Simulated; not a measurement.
CH3Se, charge -1, singlet, at a GFN2-xTB geometry (a state made from the parent by changing its charge) (a gas-phase anion, which may not be bound at this level).

Input for the program:
Input:
```yaml
crystal:
  periodic: [false, false, false]
  atoms:
    - {symbol: C, position_ang: [-1.51229623, 0.01795864, -0.02121827]}
    - {symbol: Se, position_ang: [0.43130455, -0.00512178, 0.00605142]}
    - {symbol: H, position_ang: [-1.85964116, -0.61033963, -0.83832476]}
    - {symbol: H, position_ang: [-1.84943331, 1.04165976, -0.16765882]}
    - {symbol: H, position_ang: [-1.88150295, -0.36493157, 0.92754498]}
basis:
  gaussian:
    orbitals: def2-TZVP
hamiltonian:
  xc: b3lyp
total_charge: -1
```

Q: What is the computed total energy (B3LYP/def2-TZVP)?

A: -2441.5463 Eh

Q: Estimate the number of basis functions that B3LYP/def2-TZVP returns for this input.

A: 97

A gas-phase anion may not be bound at this level; its values then depend on the basis.
